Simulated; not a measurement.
`O[SiH2]C(F)F` + `C[SiH](C)I` → `C[SiH2]C(F)F` + `C[SiH](O)I`  (redistribution)

Computed with an electronic-structure code on PBE0-D4/def2-TZVP structures; ΔE is electronic, products minus reactants. CBS: MP2 limit from def2 TZ/QZ plus the TZ coupled-cluster correction, frozen cores. DFT in def2-TZVPP. B3LYP here is the variant with VWN-RPA as its local correlation; programs differ in this. Elements past krypton have def2 core potentials. For I outer-core shells are correlated without core-valence functions, which leaves a few kJ/mol of doubt a bond. One conformer a species, not always the lowest.

`O[SiH2]C(F)F`:

Z-matrix (Å, degrees):
```
Si
C 1 1.917
O 1 1.641 2 109.6
H 1 1.485 2 106.3 3 -122.5
H 1 1.479 2 109.1 3 116.7
F 2 1.366 1 110.1 3 175.7
F 2 1.373 1 108.9 3 58.1
H 2 1.096 1 115.7 3 -62.3
H 3 0.959 1 117.9 2 -64.8
```

`C[SiH](C)I`:

Z-matrix (Å, degrees):
```
C
Si 1 1.862
H 1 1.092 2 110.7
H 1 1.094 2 109.9 3 -119.8
H 1 1.091 2 110.9 3 120.3
C 2 1.862 1 112.6 3 58.6
I 2 2.461 1 108.5 3 -61.5
H 2 1.486 1 110.7 3 -177.0
H 6 1.094 2 109.9 1 61.3
H 6 1.092 2 110.7 1 -58.5
H 6 1.091 2 111.0 1 -178.8
```

`C[SiH2]C(F)F`:

```xyz
11

C    -1.122   -0.805   -0.817
Si   -0.424    0.141    0.631
C     1.367    0.693    0.212
F     2.134   -0.401   -0.089
F     1.946    1.311    1.284
H    -2.135   -1.152   -0.599
H    -0.502   -1.676   -1.037
H    -1.167   -0.179   -1.712
H    -1.202    1.377    0.908
H    -0.345   -0.691    1.858
H     1.449    1.382   -0.639
```

`C[SiH](O)I`:

Z-matrix (Å, degrees):
```
C
Si 1 1.854
H 1 1.092 2 110.3
H 1 1.094 2 109.8 3 119.7
H 1 1.092 2 111.2 3 -120.0
O 2 1.638 1 113.4 3 -177.4
I 2 2.460 1 107.8 3 61.1
H 2 1.478 1 112.6 3 -57.5
H 6 0.959 2 118.4 1 -72.2
```

```
         level  ΔE (kJ/mol)
     r2SCAN-D4         -6.8
      B3LYP-D4         -5.3
       ωB97M-V         -5.1
 HF/def2-TZVPP         -2.3
MP2/def2-TZVPP         -2.1
 HF/def2-QZVPP         -2.2
  HF/CBS(def2)         -2.2
CCSD/CBS(def2)         -2.8
```

**Question.** What does CCSD(T)/CBS give? (Best estimate.)

**Answer.** Computed: -3.1 kJ/mol. The listed levels differ from it by -3.7, -2.2, -2.0, 0.8, 1.0, 0.9, 0.9, 0.3 kJ/mol.

Largest T1 diagnostic among the species: 0.012.

CCSD(T)/CBS has its own doubt, a few kJ/mol and more with outer-core shells, so smaller differences from it don't rank the levels.

Wall times of runs on species here (9 to 11 atoms): PBE0-D4/def2-TZVPP single point (4 runs), 0.75 to 3.5 s each; r2SCAN-D4/def2-TZVPP single point (4 runs), 1.2 to 6 s each; wB97M-V/def2-TZVPP single point (4 runs), 2.5 to 13 s each; MP2/def2-QZVPP single point (4 runs), 4.6 to 24 s each; PBE0-D4/def2-TZVP relaxation (4 runs), 7.5 to 33 s each; PBE0-D4/def2-TZVP vibrational analysis, 2.9 min. They ran on 4 threads of various AMD EPYC, Arm Neoverse and Intel Xeon processors. The hosts were shared, and the program was a development build.
